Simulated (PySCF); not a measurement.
## Computed structure and properties of [Lr(H2O)]3+

System: [Lr(H2O)]3+ (singlet); start: template (C2v). Method: PySCF 2.14.0, RKS PBE0, Lr Stuttgart RSC 1997 with ECP60, O def2-SVP, H def2-SVP; non-relativistic Hamiltonian with scalar-relativistic core potentials where named; density fitting; no spin-orbit coupling.

Input of the relaxation:

```python
mol = gto.M(atom='''
Lr     0.00000     0.00000    -0.15946
O      0.00000     0.00000     2.25454
H      0.77000    -0.00000     2.84454
H     -0.77000     0.00000     2.84454''',
    basis={'Lr': 'Stuttgart RSC 1997', 'O': 'def2-SVP', 'H': 'def2-SVP'},
    ecp={'Lr': 'Stuttgart RSC 1997'},
    charge=3, spin=0)
mf = dft.RKS(mol, xc='PBE0')
mf.grids.atom_grid = (50, 194)  # f atoms: unpruned, at least (60, 302)
mf = mf.density_fit()  # fitting sets: Lr AutoAux, O def2-universal-JKFIT, H def2-universal-JKFIT
mf.conv_tol = 1e-08; mf.max_cycle = 55
mf.kernel(dm0)  # dm0: converged density of the start geometry
# quasi-Newton relaxation in Cartesian coordinates to a largest gradient under 0.00045 Eh/bohr, steps kept in the point group
```

Run from Python with OMP_NUM_THREADS=2; the lines above give its settings. Where DIIS fails, smearing, a level shift and second-order steps follow.
It took 48 s on 2 threads of Arm Neoverse N1 (shared host), from the converged density of the start.

Course of the relaxation:

| step | energy above end (eV) | largest force component within the symmetry (eV/Å) |
| --- | --- | --- |
| 0 | 0.4051 | 3.433 |
| 1 | 0.1195 | 1.518 |
| 2 | 0.0606 | 1.827 |
| 3 | 0.0045 | 0.348 |
| 4 | 0.0002 | 0.071 |
| 5 | 0.0000 | 0.014 |
| 6 | 0.0000 | 0.003 |

Relaxed geometry (C2v):

```xyz
4

Lr    0.0000    0.0000    0.0305
O     0.0000    0.0000    2.1662
H     0.7836    0.0000    2.7937
H    -0.7836    0.0000    2.7937
```

| contact | Å |
| --- | --- |
| Lr1–O2 (H2O) | 2.136 |

On the finer grid (75, 302):

```yaml
HOMO: -28.62 eV
LUMO: -21.63 eV
Dipole_about_the_centre_of_mass: 4.65 D
Set_of_Mulliken_populations_of_Lr1_outside_the_core_potential: s 4.10, p 12.06, d 10.28, f 14.03
D3_BJ_dispersion_energy_not_in_the_energies: -0.047 eV
```

| atom | Mulliken (e) | Löwdin (e) | spin (e) |
| --- | --- | --- | --- |
| Lr1 | 2.52 | 2.33 | 0.00 |
| O2 | -0.31 | 0.14 | 0.00 |
| H3 | 0.39 | 0.27 | 0.00 |
| H4 | 0.39 | 0.27 | 0.00 |

On the grid (50, 194), as all that follows. Harmonic modes: a minimum; lowest 487 cm⁻¹ (negative: unstable), highest 3379 cm⁻¹, zero-point energy 0.640 eV.

Taking off one H2O (charge 0, singlet; the rest: singlet) in vacuum, both parts rigid, costs 5.64 eV; the small basis without counterpoise inflates it. Parting with an electron moved from the ligand to the metal can be far cheaper, even downhill.

Rigid scan of H2O along the line from its metal:

(distance to O2 (Å), energy (eV)): (1.84, 1.075), (1.94, 0.404), (2.04, 0.086), (2.14, 0.000), (2.24, 0.064), (2.34, 0.222), (2.54, 0.683)

One start shape was tried, so this needn't be the lowest isomer.

No other spin state of this charge was computed.
